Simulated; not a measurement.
Program: an electronic-structure code. Geometries: PBE0-D4/def2-TZVP. ΔE: electronic, gas phase. CCSD(T)/CBS is the MP2 limit (def2-TZVPP, def2-QZVPP) plus CCSD(T) − MP2 in def2-TZVPP, frozen cores. This one scheme is used for every species. DFT in def2-TZVPP. Each species was taken in one conformer, which may not be the lowest.

Consider the β-hydride elimination: `C[O][Al]([NH2])[SiH3]` → `[NH2][AlH][SiH3]` + `C=O`.

`C[O][Al]([NH2])[SiH3]`:

Cartesian coordinates in Å:
```
C 1.837 -1.408 0.434
O 0.776 -1.220 -0.451
Al -0.478 -0.095 -0.581
N -1.598 -0.301 -1.925
Si -0.719 1.732 1.027
H 1.868 -0.650 1.228
H 1.763 -2.390 0.913
H 2.791 -1.368 -0.103
H -1.548 -1.032 -2.616
H -2.382 0.304 -2.106
H -1.891 2.599 0.715
H -0.905 1.220 2.416
H 0.487 2.608 1.048
```

`[NH2][AlH][SiH3]`:

Z-matrix (Å, degrees):
```
Si
Al 1 2.451
H 1 1.492 2 111.6
H 1 1.492 2 112.2 3 -120.3
H 1 1.492 2 111.6 3 119.3
N 2 1.768 1 117.7 3 120.1
H 2 1.587 1 125.1 3 -59.9
H 6 1.008 2 125.0 1 -180.0
H 6 1.007 2 124.8 1 0.0
```

`C=O`:

Cartesian coordinates in Å:
```
C -0.002 0.004 0.002
O 0.379 -1.054 -0.403
H 0.525 0.548 0.812
H -0.903 0.502 -0.411
```

```tsv
species	PBE-D4 energy (Eh)
`C[O][Al]([NH2])[SiH3]`	-704.49508
`[NH2][AlH][SiH3]`	-589.98612
`C=O`	-114.42064
```

Task: Work out ΔE.

Result: ΔE = (-589.98612) + (-114.42064) − (-704.49508) = 0.08832 Eh = +231.9 kJ/mol. CCSD(T)/CBS gives +240.5 kJ/mol.

Largest T1 diagnostic among the species: 0.015.

From PBE to PBE0 (25 % exact exchange), in def2-TZVPP and without D4, ΔE moves by +14.6 kJ/mol. In def2-TZVPP, CCSD(T) changes the Hartree–Fock value by +16.3 kJ/mol (the triples alone add −1.1 kJ/mol) and MP2 changes it by +27.7 kJ/mol.

Wall times of runs on species here (4 to 13 atoms): PBE-D4/def2-TZVPP single point (3 runs), 0.4 to 3.3 s each on 2 to 4 threads; CCSD(T)/def2-QZVPP single point, 7 s on 2 threads; PBE0-D4/def2-TZVP relaxation (3 runs), 4.1 s to 2 min each on 2 to 4 threads; PBE0-D4/def2-TZVP vibrational analysis (2 runs), 4 to 72 s each on 2 threads. They ran on AMD EPYC 7B13 or Arm Neoverse V1 (where recorded). Some hosts were shared with other jobs. The program was a development build.
